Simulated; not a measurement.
The numbers below are computed, except where a source is named.
Trend from Rf to Hs: ionisation energy by Delta-SCF between NIST ground configurations, and size. Code: a radial shooting solver on a logarithmic mesh with Libxc functionals. Model: scalar-relativistic Kohn-Sham, r2SCAN, spin-polarised, spherical densities, finite nucleus; open shells are filled with parallel spins first (spin-orbit coupling, left out, can overturn this in heavy ions); meta-GGA in the generalised Kohn-Sham scheme; Fermi nuclear charge, rms radius of each element as measured or else 0.836 A^(1/3) + 0.57 fm.

| species | configuration | configuration of the ion | IE (eV) | NIST (eV) | kind | r at 0.001 e/bohr^3 (bohr) |
|---|---|---|---|---|---|---|
| Rf | [Rn] 5f14 6d2 7s2 | [Rn] 5f14 6d1 7s2 | 5.970 | 6.02 | theory | 4.98 |
| Db | [Rn] 5f14 6d3 7s2 | [Rn] 5f14 6d2 7s2 | 7.342 | 6.8 | theory | 4.89 |
| Sg | [Rn] 5f14 6d4 7s2 | [Rn] 5f14 6d3 7s2 | 8.654 | 7.8 | semi-emp. | 4.78 |
| Bh | [Rn] 5f14 6d5 7s2 | [Rn] 5f14 6d4 7s2 | 9.915 | 7.7 | semi-emp. | 4.69 |
| Hs | [Rn] 5f14 6d6 7s2 | [Rn] 5f14 6d5 7s2 | 7.530 | 7.6 | semi-emp. | 4.61 |

Reference values: NIST Atomic Spectra Database (exp. = measured, semi-emp. = semi-empirical, theory = theoretical value adopted there). Open shells are spherical and high-spin; term and fine-structure splittings are not resolved. Spin-orbit splitting is averaged out at the scalar-relativistic level.

Run times: 10 timed runs behind this took 0.26 to 0.31 s of wall time each (median 0.29 s), on one thread (processor not recorded).
